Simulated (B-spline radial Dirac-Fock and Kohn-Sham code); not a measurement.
**Binding energies of Cm¹³⁺**

System: the Cm¹³⁺ ion in the configuration [Xe] 4f14 5d10 5f1 6s2 6p2; nuclear rms radius 5.8153 fm (A = 247).

Model: Dirac-Fock ΔSCF + Breit + QED. Program: an atomic code on a B-spline grid. The model has no electron correlation. Energies are counted from the vacuum level.

All terms are in eV, carry their sign (relaxation lowers the binding energy) and add up to the binding energy; ⟨r⟩ is the mean radius of the orbital in the initial state.

```
  subshell  −ε (Koopmans)  relaxation    Breit      QED  binding energy  ⟨r⟩ (bohr)
    K (1s)       129436.6     -102.36  -557.49  -298.44        128478.3       0.013
   L1 (2s)        24962.1      -58.66   -70.78   -50.77         24781.9       0.053
L2 (2p1/2)        24088.7      -64.86  -117.23    -5.03         23901.6       0.043
L3 (2p3/2)        19344.8      -57.85   -60.43    -6.85         19219.7       0.053
   M1 (3s)         6653.7      -30.74   -14.26   -11.91          6596.8       0.138
M2 (3p1/2)         6255.9      -32.47   -24.00    -1.53          6197.9       0.129
M3 (3p3/2)         5139.9      -28.66   -11.54    -1.86          5097.8       0.148
M4 (3d3/2)         4520.1      -32.52   -10.39     0.82          4478.0       0.128
M5 (3d5/2)         4301.0      -31.29    -6.88     0.29          4263.1       0.133
   N1 (4s)         1958.3      -11.83    -3.37    -3.20          1939.9       0.298
N2 (4p1/2)         1775.2      -12.06    -5.78    -0.32          1757.0       0.296
N3 (4p3/2)         1473.8      -10.18    -2.38    -0.43          1460.9       0.332
N4 (4d3/2)         1183.9      -10.55    -1.81     0.26          1171.8       0.327
N5 (4d5/2)         1129.0      -10.01    -0.95     0.13          1118.1       0.338
N6 (4f5/2)          746.4      -11.00    -0.10     0.25           735.6       0.324
N7 (4f7/2)          731.8      -10.71     0.29     0.19           721.5       0.329
   O1 (5s)          634.1       -2.98    -0.81    -0.82           629.5       0.612
O2 (5p1/2)          557.1       -2.88    -1.35    -0.05           552.8       0.632
O3 (5p3/2)          480.3       -2.25    -0.49    -0.08           477.4       0.702
O4 (5d3/2)          362.0       -1.96    -0.28     0.08           359.9       0.760
O5 (5d5/2)          349.8       -1.80    -0.10     0.05           348.0       0.783
 O6,7 (5f)          222.8       -1.07     0.11     0.05           221.9       0.945
   P1 (6s)          256.9       -0.43    -0.23    -0.24           256.0       1.191
 P2,3 (6p)          216.3       -0.29    -0.22    -0.02           215.7       1.375
```

For the deepest level, K (1s), the Breit terms make up -0.434 % of the binding energy, QED -0.232 % and orbital relaxation -0.080 %.

Spin-orbit splittings: 2p 4681.9 eV, 3p 1100.0 eV, 3d 214.9 eV, 4p 296.2 eV, 4d 53.70 eV, 4f 14.03 eV, 5p 75.39 eV, 5d 11.88 eV.

Going to the tabulated ground configuration of the next ion removes an electron from P2,3 (6p), computed at 215.7 eV. NIST lists 235 ± 12 eV as the ionisation energy of this species (theoretical), +19.27 eV from the computed value. Where a p, d or f shell is open in either ion the computed value averages over both j values and all terms, while the table refers to the lowest levels; that difference holds spin-orbit splitting (largest in heavy or highly charged ions), term energies where several electrons share open shells, and correlation, and it can reach 10 % or more.
